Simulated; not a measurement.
Ac IV, 86 electrons, occupied as [Rn]. Calculated with a radial shooting solver on a logarithmic mesh with Libxc functionals: scalar-relativistic Kohn-Sham, BLYP, spin-polarised, spherical densities, point nucleus.

Local quantities along the radius. ELF = 1/(1 + alpha^2) is the electron localisation function; alpha = (tau - tau_W)/tau_unif compares the Pauli kinetic energy density with that of the uniform gas (summed over spins). tau is taken from the large components.

r (bohr),ELF,alpha
0.0008945,1.000,0.02035
0.001212,0.999,0.02307
0.001643,0.999,0.02718
0.002245,0.999,0.03387
0.003042,0.998,0.04481
0.004123,0.996,0.06445
0.005632,0.989,0.1045
0.007634,0.965,0.1902
0.01043,0.861,0.4017
0.01413,0.574,0.8615
0.01915,0.343,1.384
0.02617,0.438,1.133
0.03547,0.688,0.6734
0.04845,0.719,0.6252
0.06566,0.449,1.109
0.08899,0.397,1.231
0.1216,0.686,0.6766
0.1648,0.562,0.8824
0.2233,0.313,1.481
0.3051,0.682,0.6833
0.4135,0.609,0.8011
0.5648,0.319,1.460
0.7655,0.638,0.7538
1.037,0.499,1.003
1.417,0.405,1.213
1.921,0.737,0.5977
2.603,0.678,0.6898
3.557,0.182,2.123
4.82,0.004,14.89

On this mesh the ELF has minima near r = 0.019, 0.076, 0.22, 0.56, 1.2 bohr, which separate the shells, and maxima near 0.041 (0.74), 0.14 (0.70), 0.36 (0.71), 0.77 (0.64), 2.2 (0.76).

Timing: the calculation behind this took 0.52 s of wall time on one thread (processor not recorded).
